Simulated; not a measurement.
`[CH3][Sn]([OH])([OH])[F]` + `C[SiH2]C(F)S` → `[OH][Sn]([OH])([F])[F]` + `C[SiH2]C(C)S`  (redistribution)

Calculated with an electronic-structure code (gas phase, PBE0-D4/def2-TZVP geometries, no zero-point term in ΔE). CCSD(T)/CBS adds triple-zeta CCSD(T) − MP2 to the extrapolated MP2 energy (def2 sets, frozen cores). Functionals use def2-TZVPP. B3LYP here is the variant with VWN-RPA as its local correlation; programs differ in this. def2 core potentials past Kr. For Sn outer-core shells are correlated without core-valence functions, which leaves a few kJ/mol of doubt a bond. One conformer a species, not always the lowest.

```
             level  ΔE (kJ/mol)  difference from CCSD(T)/CBS
            PBE-D4        -76.4                         13.4
         r2SCAN-D4        -82.6                          7.2
           PBE0-D4        -81.1                          8.7
          B3LYP-D4        -79.1                         10.7
           ωB97X-V        -83.8                          6.0
           ωB97M-V        -81.7                          8.1
            B2PLYP        -82.9                          6.9
               PBE        -73.0                         16.8
            r2SCAN        -81.7                          8.1
              PBE0        -78.3                         11.5
             B3LYP        -73.8                         16.0
     HF/def2-TZVPP        -88.8                          1.0
    MP2/def2-TZVPP        -93.4                         -3.6
SCS-MP2/def2-TZVPP        -92.0                         -2.2
   CCSD/def2-TZVPP        -85.6                          4.2
CCSD(T)/def2-TZVPP        -86.0                          3.8
     HF/def2-QZVPP        -93.0                         -3.2
    MP2/def2-QZVPP        -97.1                         -7.3
SCS-MP2/def2-QZVPP        -96.0                         -6.2
      HF/CBS(def2)        -93.5                         -3.7
     MP2/CBS(def2)        -97.3                         -7.5
    CCSD/CBS(def2)        -89.5                          0.3
       CCSD(T)/CBS        -89.8                            0
```

Largest T1 diagnostic among the species: 0.015.

The D4 term adds −5.3 kJ/mol with B3LYP and −2.9 kJ/mol with PBE0; it sums over pairs of atoms, weighted by their polarisabilities, and B3LYP, whose exchange is more repulsive, gets the larger term. From PBE to PBE0 (25 % exact exchange), in def2-TZVPP and without D4, ΔE moves by −5.2 kJ/mol.

CCSD(T)/CBS has its own doubt, a few kJ/mol and more with outer-core shells, so smaller differences from it don't rank the levels.

Wall times of runs on species here (7 to 15 atoms): PBE-D4/def2-TZVPP single point (4 runs), 1.1 to 2.7 s each on 2 to 4 threads, plus one NVIDIA H100 GPU for one of the runs; B3LYP-D4/def2-TZVPP single point (4 runs), 2.4 to 4.7 s each on 2 to 4 threads, plus one NVIDIA H100 GPU for one of the runs; MP2/def2-QZVPP single point (4 runs), 6 to 30 s each on 2 to 4 threads, plus one NVIDIA H100 GPU for one of the runs; PBE0-D4/def2-TZVP vibrational analysis (3 runs), 58 s to 3.7 min each on 4 threads. They ran on various AMD EPYC, Arm Neoverse and Intel Xeon processors (where recorded). Some hosts and some GPUs were shared, and the program was a development build.
